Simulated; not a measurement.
Values are calculated unless marked as measured or tabulated.
Level of theory: scalar-relativistic Kohn-Sham, LDA (Slater exchange, Perdew-Wang correlation), spin-polarised, spherical densities, point nucleus; open shells are filled with parallel spins first (spin-orbit coupling, left out, can overturn this in heavy ions) (a radial shooting solver on a logarithmic mesh with Libxc functionals). Each species is in its NIST ground configuration. Rank Ca, Ra, Mg, Sr, Be, Ba by mean radius of the outermost orbital (bohr), largest first.

Answer. Ba 4.72, Ra 4.68, Sr 4.27, Ca 3.97, Mg 3.13, Be 2.62.

Cost: 12 timed runs behind this took 0.04 to 0.3 s of wall time each (median 0.17 s), on one thread (processor not recorded).
